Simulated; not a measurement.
Reactions of `OC(F)[O][GeH3]`.

Program: an electronic-structure code. Geometries: PBE0-D4/def2-TZVP. ΔE: electronic, gas phase. CCSD(T)/CBS adds triple-zeta CCSD(T) − MP2 to the extrapolated MP2 energy (def2 sets, frozen cores). This one scheme is used for every species, atoms too. Functionals use def2-TZVPP. Open shells (•) are unrestricted, without spin–orbit coupling. Spin–orbit coupling would lower the free atoms: a little for C, F, O; clearly for Ge. Bonds to Ge are less sure, by a few kJ/mol each and by 10 to 20 or more in all where they break to atoms, as the def2 sets lack core-valence functions. Scalar relativity is left out up to krypton. Each species was taken in one conformer, which may not be the lowest.

| reaction | ωB97X-V (kcal/mol) | HF/CBS(def2) (kcal/mol) |
| --- | --- | --- |
| `OC(F)[O][GeH3]` + ethane → `C[CH2][GeH3]` + `OC(O)F` | 13.7 | 16.3 |
| `OC(F)[O][GeH3]` → `OC(O)F` + `[GeH2]` | 50.5 | 43.7 |
| `OC(F)[O][GeH3]` + `C=CN[SiH2]Cl` → `C=C[N]([GeH3])[SiH2]Cl` + `OC(O)F` | 7.0 | 10.3 |
| `OC(F)[O][GeH3]` + H₂O → `OC(O)[O][GeH3]` + H–F | 3.2 | 4.1 |
| `OC(F)[O][GeH3]` + H₂ → `OCF` + `[OH][GeH3]` | -6.1 | -10.7 |
| `OC(F)[O][GeH3]` + `CO[SiH2]S` → `CO[SiH2][S][GeH3]` + `OC(O)F` | -3.9 | -2.1 |
| `OC(F)[O][GeH3]` + H₂O → `[OH][GeH3]` + `OC(O)F` | 3.3 | 1.6 |
| `OC(F)[O][GeH3]` + ethanol → `CCOC(O)F` + `[OH][GeH3]` | 1.1 | 1.3 |
| `OC(F)[O][GeH3]` → C• + F• + Ge• + 5 H• + 2 O• | 836.2 | 569.3 |
| `OC(F)[O][GeH3]` + `CO[SiH](O)F` → `CO[SiH](F)[O][GeH3]` + `OC(O)F` | -1.5 | -3.7 |

(1) Give the CCSD(T)/CBS values in the same order. (Estimate.)

Largest T1 diagnostic: 0.012, for `OC(F)[O][GeH3]`.

Results:

(1) The program gave: 12.0, 48.3, 4.6, 1.7, -7.7, -5.2, 4.1, 1.1, 834.9, -1.7 kcal/mol.

Wall times of runs on species here (2 to 14 atoms): PBE0-D4/def2-TZVPP single point (19 runs), 0.05 to 9 s each on 2 to 4 threads, plus one NVIDIA H100 GPU for 4 of the runs; PBE0-D4/def2-TZVP vibrational analysis (14 runs), 0.15 s to 1.9 min each on 2 to 4 threads, plus one NVIDIA H100 GPU for 2 of the runs. They ran on various AMD EPYC, Arm Neoverse and Intel Xeon processors (where recorded). Some hosts and some GPUs were shared, and the program was a development build.
